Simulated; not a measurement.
AlMe2I (C₂H₆AlI). Total charge 0; singlet. Geometry PBE-D4/def2-SVP.

```xyz
10

Al    0.010    0.301   -0.523
C    -0.341   -1.627   -0.584
H    -1.305   -1.857   -0.080
H     0.445   -2.186   -0.032
H    -0.392   -2.025   -1.616
C     0.328    1.317    1.123
H     1.286    0.998    1.589
H    -0.469    1.116    1.870
H     0.381    2.410    0.953
I     0.057    1.553   -2.701
```

In the def2 sets I takes a core potential; there is no spin–orbit coupling.

Task: Estimate the orbital energies around the gap (eV) with HF/def2-TZVP, PBE-D4/def2-TZVPD, r2SCAN-D4/def2-TZVP, r2SCAN-D4/def2-TZVPD, ωB97X-V/def2-TZVP.

Result: 
| orbital | HF/def2-TZVP | PBE-D4/def2-TZVPD | r2SCAN-D4/def2-TZVP | r2SCAN-D4/def2-TZVPD | ωB97X-V/def2-TZVP |
| --- | --- | --- | --- | --- | --- |
| HOMO−5 | -14.72 | -9.59 | -9.95 | -9.95 | -13.62 |
| HOMO−4 | -14.26 | -9.55 | -9.81 | -9.82 | -13.55 |
| HOMO−3 | -11.41 | -7.25 | -7.54 | -7.54 | -10.79 |
| HOMO−2 | -11.02 | -7.09 | -7.37 | -7.37 | -10.62 |
| HOMO−1 | -10.10 | -6.57 | -6.86 | -6.86 | -9.90 |
| HOMO | -9.84 | -6.21 | -6.48 | -6.48 | -9.57 |
| LUMO | 1.77 | -1.78 | -1.46 | -1.47 | 0.87 |
| LUMO+1 | 2.25 | -1.29 | -0.62 | -0.81 | 1.53 |
| LUMO+2 | 3.66 | -0.20 | 0.83 | 0.38 | 2.83 |
| LUMO+3 | 3.80 | 0.11 | 1.28 | 0.79 | 3.18 |
| LUMO+4 | 4.90 | 0.29 | 2.25 | 0.86 | 4.08 |
| LUMO+5 | 5.08 | 0.51 | 2.57 | 1.03 | 4.37 |

Run times: 5 timed runs behind this (inputs of 10 atoms) took 2.7 to 8 s of wall time each (median 3.9 s), on 2 threads of AMD EPYC 7R13. Of these: PBE-D4/def2-TZVPD single point, 3.1 s; r2SCAN-D4/def2-TZVP single point, 3.9 s; r2SCAN-D4/def2-TZVPD single point, 5.5 s; wB97X-V/def2-TZVP single point, 8 s. The times give a sense of scale, and aren't a controlled comparison. The hosts were shared with other jobs. The program was a development build.
